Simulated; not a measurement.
`CBNC=[Se]` + `[SiH3]N[SiH3]` → `CBN([SiH3])[SiH3]` + `NC=[Se]`  (ligand exchange at a B–N bond)

Gas-phase electronic energies from the program, PBE0-D4/def2-TZVP geometries. CCSD(T)/CBS adds triple-zeta CCSD(T) − MP2 to the extrapolated MP2 energy (def2 sets, frozen cores). This one scheme is used for every species. Functionals use def2-TZVPP. For Se outer-core shells are correlated without core-valence functions, which leaves a few kJ/mol of doubt a bond. Scalar relativity is left out up to krypton. One conformer a species, not always the lowest.

`CBNC=[Se]`:

```xyz
11

C     0.147    1.528    0.353
B     0.900    0.261   -0.149
N     0.300   -1.022   -0.330
C    -0.988   -1.379   -0.110
Se   -1.663   -2.994   -0.359
H    -0.908    1.412    0.605
H     0.228    2.314   -0.407
H     0.665    1.930    1.231
H     2.065    0.310   -0.420
H     0.869   -1.790   -0.664
H    -1.615   -0.568    0.249
```

`[SiH3]N[SiH3]`:

Z-matrix (Å, degrees):
```
Si
N 1 1.726
H 1 1.490 2 112.6
H 1 1.484 2 107.4 3 119.9
H 1 1.489 2 110.9 3 -120.0
Si 2 1.726 1 128.9 3 -109.8
H 2 1.011 1 115.5 3 66.2
H 6 1.490 2 112.6 1 109.8
H 6 1.484 2 107.4 1 -10.1
H 6 1.488 2 110.9 1 -130.1
```

`CBN([SiH3])[SiH3]`:

Cartesian coordinates in Å:
```
C 2.265 0.043 0.147
B 0.899 -0.665 -0.132
N -0.394 -0.085 -0.048
Si -1.702 -1.198 -0.413
Si -0.807 1.561 0.365
H 2.214 1.091 0.445
H 2.804 -0.510 0.925
H 2.898 -0.030 -0.745
H 0.927 -1.831 -0.454
H -1.614 -1.680 -1.813
H -2.979 -0.454 -0.234
H -1.683 -2.357 0.512
H 0.412 2.383 0.543
H -1.601 1.584 1.622
H -1.638 2.147 -0.719
```

`NC=[Se]`:

Cartesian coordinates in Å:
```
N 0.260 -0.682 -0.147
C -0.137 0.577 0.002
Se -1.167 1.201 1.313
H 0.844 -0.965 -0.915
H -0.030 -1.374 0.526
H 0.231 1.242 -0.778
```

```json
{"level": "RPA@PBE/def2-TZVPP", "ΔE (kJ/mol)": "1.8"}
{"level": "CCSD(T)/def2-SVP", "ΔE (kJ/mol)": "2.3"}
```

Problem. What does CCSD(T)/CBS give? (Best estimate.)

Solution. Computed: +2.3 kJ/mol. The listed levels differ from it by -0.5, 0.0 kJ/mol.

Largest T1 diagnostic among the species: 0.017.

Leaving LDA and LC-ωPBE aside and taking each functional with its dispersion term where it has one, the values, not all of them listed here, spread over 8.6 kJ/mol, from revPBE-D4 to B2PLYP. LDA lies −6.1 kJ/mol from PBE without D4. In def2-TZVPP, CCSD(T) changes the Hartree–Fock value by −5.9 kJ/mol (the triples alone add −1.0 kJ/mol) and MP2 changes it by −6.9 kJ/mol.

CCSD(T)/CBS has its own doubt, a few kJ/mol and more with outer-core shells, so smaller differences from it don't rank the levels.

Wall-clock times of runs on species here (6 to 15 atoms): PBE-D4/def2-TZVPP single point (4 runs), 1.8 to 7 s each on 2 to 4 threads, plus one NVIDIA H100 GPU for one of the runs; LC-wPBE/def2-TZVPP single point (4 runs), 1.9 to 13 s each on 2 to 4 threads, plus one NVIDIA H100 GPU for one of the runs; CCSD(T)/def2-TZVPP single point (4 runs), 13 s to 3.7 min each on 2 to 4 threads, plus one NVIDIA H100 GPU for 2 of the runs; PBE0-D4/def2-TZVP vibrational analysis (4 runs), 59 s to 7.5 min each on 2 to 4 threads, plus one NVIDIA H100 GPU for one of the runs. They ran on various AMD EPYC and Arm Neoverse processors (where recorded). Some hosts and some GPUs were shared, and the program was a development build.
